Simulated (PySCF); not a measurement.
**Finite-field polarisability of C²⁺ (carbon, charge +2)**

[He] 2s2, closed-shell 1S. All numbers are calculated (PySCF 2.14, the non-relativistic Hamiltonian (point nucleus), in dyall-acv3z). Frozen: 1s2. Energy changes in a uniform field (μhartree):

```tsv
axis	F (au)	HF	MP2	CCSD	CCSD(T)
x	0.0067	-101.205	-95.369	-85.806	-85.806
x	0.0134	-404.820	-381.487	-343.267	-343.267
```

Problem. Derive α along x at CCSD(T) from the two fields.

Solution. With ΔE = −αF²/2 − γF⁴/24, α = −(16 ΔE(F) − ΔE(2F))/(6F²) = 3.823 bohr³.

Problem. And the mean polarisability at each level?

Solution. HF 4.509, MP2 4.249, CCSD 3.823, CCSD(T) 3.823 bohr³.
